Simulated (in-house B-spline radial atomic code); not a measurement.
Whole-atom quantities along the 52-electron series, configuration [Kr] 4d10 4f6. Computed with an all-electron radial atomic-structure program (B-spline basis): non-relativistic Hartree-Fock, average of the configuration, point nuclei.

For ions that NIST doesn't list, the configuration is carried over from the isoelectronic series.

This level leaves out relativity, spin-orbit splitting included, which matters for heavy ions.

```csv
ion,Z,E/Z² (Eh),Σ<r²> (bohr²),n(0)/Z³ (bohr⁻³),Lamb diamagnetic shielding (ppm),repulsion over attraction
Sg54+,106,-3.0209,2.3655,0.72451,12590.1,0.097061
Bh55+,107,?,?,?,?,?
Hs56+,108,?,?,?,?,?
Mt57+,109,?,?,?,?,?
Ds58+,110,-3.0447,2.1408,0.72531,13122.9,0.093976
Rg59+,111,-3.0504,2.0898,0.72551,13256.2,0.093234
Cn60+,112,-3.056,2.0405,0.7257,13389.4,0.092502
Fl62+,114,-3.0669,1.9472,0.72607,13655.8,0.091072
Mc63+,115,-3.0723,1.9029,0.72626,13789,0.090372
Lv64+,116,-3.0775,1.8602,0.72644,13922.2,0.089682
Ts65+,117,-3.0827,1.8189,0.72661,14055.4,0.089003
Og66+,118,-3.0878,1.7789,0.72679,14188.6,0.088333
```

Question: Fill in the row of Bh55+.

Answer: E/Z² (Eh): -3.027; Σ<r²> (bohr²): 2.3061; n(0)/Z³ (bohr⁻³): 0.72471; Lamb diamagnetic shielding (ppm): 12723.3; repulsion over attraction: 0.096272.

Question: Fill in the row of Hs56+.

Answer: E/Z² (Eh): -3.033; Σ<r²> (bohr²): 2.2489; n(0)/Z³ (bohr⁻³): 0.72492; Lamb diamagnetic shielding (ppm): 12856.5; repulsion over attraction: 0.095496.

Question: Fill in the row of Mt57+.

Answer: E/Z² (Eh): -3.0389; Σ<r²> (bohr²): 2.1938; n(0)/Z³ (bohr⁻³): 0.72512; Lamb diamagnetic shielding (ppm): 12989.7; repulsion over attraction: 0.09473.

Question: With what power of Z does the column «Σ<r²> (bohr²)» change over this range?

Answer: A fit of the logarithm of its size against log Z from Z = 106 to 118 has slope -2.66. Unscreened non-relativistic hydrogenic orbitals would give -2.

Timing: 12 timed runs behind this took 0.05 to 0.18 s of wall time each (median 0.08 s), on one thread (processor not recorded).
